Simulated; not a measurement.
Reactions of C₂H₉AlBN, SMILES `CB[NH][AlH][CH3]`.

Isolated molecules relaxed with PBE0-D4/def2-TZVP; ΔE leaves out vibrations. CCSD(T)/CBS is the MP2 limit (def2-TZVPP, def2-QZVPP) plus CCSD(T) − MP2 in def2-TZVPP, frozen cores. Double bonds are as drawn, so ΔE can hold a change between cis and trans. Elements past krypton have def2 core potentials. For Br, Ge, I outer-core shells are correlated without core-valence functions, which leaves a few kJ/mol of doubt a bond. Scalar relativity is left out up to krypton. One conformer a species, not always the lowest. Close contacts that the SMILES don't draw, and that count in the energies: H···Al 1.95 Å in `CB[NH][AlH2]`.

Order these by ΔE at CCSD(T)/CBS, lowest first. (An estimate is asked.)
A. `CB[NH][AlH][CH3]` + `C=C(C)Cl` → `C=[C](Cl)[AlH][CH3]` + `CBNC`
B. `CB[NH][AlH][CH3]` + `OB[CH2][AlH2]` → `CBCBO` + `[CH3][AlH][NH][AlH2]`
C. `CB[NH][AlH][CH3]` + `CB[SiH2][AlH2]` → `CB[SiH2]BC` + `[CH3][AlH][NH][AlH2]`
D. `CB[NH][AlH][CH3]` + `CO[Si](F)(S)Cl` → `CO[Si](F)(Cl)SC` + `CB[NH][AlH2]`
E. `CB[NH][AlH][CH3]` + `NB[S][GeH3]` → `[CH3][AlH][S][GeH3]` + `CBNBN`
F. `CB[NH][AlH][CH3]` + `C/C=C/I` → `[CH3][AlH]/[CH]=C/I` + `CBNC`
G. `CB[NH][AlH][CH3]` + propane → `C[CH2][AlH][CH3]` + `CBNC`
H. `CB[NH][AlH][CH3]` + `CBr` → `[CH3][AlH][Br]` + `CBNC`

H (-0.80 eV), E (-0.60 eV), B (+0.25 eV), C (+0.53 eV), D (+0.62 eV), F (+1.07 eV), A (+1.20 eV), G (+1.35 eV).

Largest T1 diagnostic: 0.014, for `CB[SiH2][AlH2]`.

Wall-clock times of runs on species here (5 to 15 atoms): PBE0-D4/def2-TZVPP single point (21 runs), 1.3 to 5.5 s each on 2 to 4 threads, plus one NVIDIA H100 GPU for 2 of the runs; CCSD(T)/def2-TZVPP single point (21 runs), 3.7 s to 13 min each on 2 to 4 threads, plus one NVIDIA H100 GPU for 3 of the runs. They ran on various AMD EPYC, Arm Neoverse and Intel Xeon processors (where recorded). Some hosts and some GPUs were shared, and the program was a development build.
